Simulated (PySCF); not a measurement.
Frontier orbitals and the lowest excitations

Species: C4H8FNSi2.
Structure used (GFN2-xTB), in Å, numbered top down from 1:
```
atom  x, y, z in Å
N1     2.4215   -2.5801    0.0151
C2     1.6370   -1.7704    0.2057
C3     0.6415   -0.7460    0.4240
C4    -0.6640   -1.1218   -0.2957
Si5   -1.9062    0.3346   -0.1475
Si6   -0.2520    1.9334    0.1596
C7     1.1611    0.6210   -0.0475
F8     1.4634    0.5503   -1.4014
H9     0.4679   -0.6724    1.5063
H10   -0.4353   -1.3136   -1.3461
H11   -1.0497   -2.0544    0.1166
H12   -2.7759    0.0973    1.0130
H13   -2.7480    0.3919   -1.3438
H14    0.0073    2.9804   -0.8252
H15   -0.0829    2.4995    1.5044
H16    2.1067    0.8593    0.4509
```

Level of theory: TDDFT wB97X-D/def2-SVPD, vertical, gas phase, core orbitals frozen in the response (PySCF 2.14.0, density-fitted response routines).

Kohn–Sham orbitals with the atoms that hold most of them (Löwdin shares over 4%, at most four atoms; ? is withheld):

```tsv
orbital	ε (eV)	atoms
HOMO-3	-11.60	N1 19%, F8 14%, C2 14%, C7 11%
HOMO-2	-11.26	N1 29%, C2 21%, Si5 10%, C3 9%
HOMO-1	-10.82	?
HOMO	?	?
LUMO	1.03	Si6 29%, Si5 22%, C4 7%, C7 6%
LUMO+1	1.20	Si6 28%, Si5 26%, H15 9%, H12 6%
LUMO+2	1.56	Si5 30%, Si6 20%, H12 9%, H13 9%
```

**Question.** Give the leading atoms of the HOMO-1.

**Answer.** N1 (bonded to C) 18%; C4 (bonded to C, Si and 2 H) 16%; C2 (bonded to C and N) 12%; Si6 (bonded to C, Si and 2 H) 12%. By element: carbon 29% or more, nitrogen 18%, silicon 12% or more.

**Question.** Which atoms hold the HOMO, and with what shares?

**Answer.** Si6 (bonded to C, Si and 2 H) 27%; Si5 (bonded to C, Si and 2 H) 22%; C7 (bonded to C, F, Si and H) 18%; F8 (bonded to C) 10%. By element: silicon 50%, carbon 18% or more, fluorine 10%.

**Question.** What is the HOMO energy, and the HOMO–LUMO gap?

**Answer.** ε(HOMO) = -10.24 eV; the gap is 11.27 eV (0.4142 hartree).

**Question.** How does S1 compare with the orbital gap of 11.27 eV?

**Answer.** S1 is at 6.69 eV (f = 0.011), 4.58 eV below the gap, made of HOMO→LUMO+1 (85%), HOMO→LUMO (10%). Its leading pair isn't HOMO and LUMO; the energies of that pair differ by 11.45 eV. Without the coupling terms of the response equations the lowest excitation would equal the gap.

**Question.** Give energy, strength and leading configuration of S1 and S2, and follow the Löwdin shares of the leading atoms from the occupied to the empty orbital.

**Answer.** 
- S1 (6.69 eV, f 0.011), HOMO→LUMO+1 (85%): Si6 27% → 28%, Si5 22% → 26%
- S2 (6.88 eV, f 0.098), HOMO→LUMO (76%): Si6 27% → 29%, Si5 22% → 22%

One conformer stands for the species.

Time and hardware: the TDDFT wB97X-D/def2-SVPD run behind this (16 atoms in its input) needed 71 s of wall time on one thread (processor not recorded).
